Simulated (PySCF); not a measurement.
An unknown shows these calculated signals:

1H NMR (500 MHz, computed): δ 7.09 (m, 1H), 6.30 (m, 1H), 3.21 (d, 1H).

13C{1H} NMR (computed): δ 160.5 (C), 140.9 (CH), 123.4 (C), 120.6 (CH), 96.6 (CH), 86.8 (C).

- NMR shieldings at PBE0/pcSseg-1/GIAO
- coordinates at the GFN2-xTB level
- code: PySCF 2.14
- one computed conformer, in vacuum, non-relativistic Hamiltonian

Scale: 1H (31.72 ppm), 13C (186.93 ppm) vs TMS (reference shieldings calculated alike).

Question: Which of these does the molecule contain: a CH3CH2 unit, a C≡C triple bond, a tert-butyl group, a non-aromatic C=C double bond, an S-methyl group?

Answer: 
- A CH3CH2 unit: no.
- A C≡C triple bond: yes (δC 96.6, 86.8; δH 3.21 (d)).
- A tert-butyl group: no.
- A non-aromatic C=C double bond: yes.
- An S-methyl group: no.

The data belong to SMILES C(=C\C#C)/C(Cl)=C(/F)Cl, C$_{6}$H$_{3}$Cl$_{2}$F; they needn't prove each group on their own.

Carbon signals by region: 1 in the far downfield region (above 160 ppm), 3 in the sp2 and nitrile region (100–160 ppm), 2 at 50–100 ppm. Above 160 ppm: 160.5, fully substituted alkene carbon.

Carbons that carry Cl, above all several Cl atoms, come out too deshielded, partly because spin–orbit coupling is missing. Splittings by 19F in the carbon and heteronuclear signals aren't shown, as no couplings were computed. Shifts are as computed. Against solution values, carbons near 30 ppm lie about +3 ppm off and those near 130 ppm about +5 ppm; carbons on Cl a further +6 ppm. Of 1211 compounds with measured shifts, 218 miss one by over three times the rms of a fit or turn the order of signals round; such compounds aren't used in these exercises. Multiplicities follow the n + 1 count of equivalent neighbours, as no J values were calculated; m marks all less simple cases, F and P coupling included.

Timing: the PBE0/pcSseg-1 NMR shielding run behind this (12 atoms in its input) took 49 s (wall time) on one thread (processor not recorded).
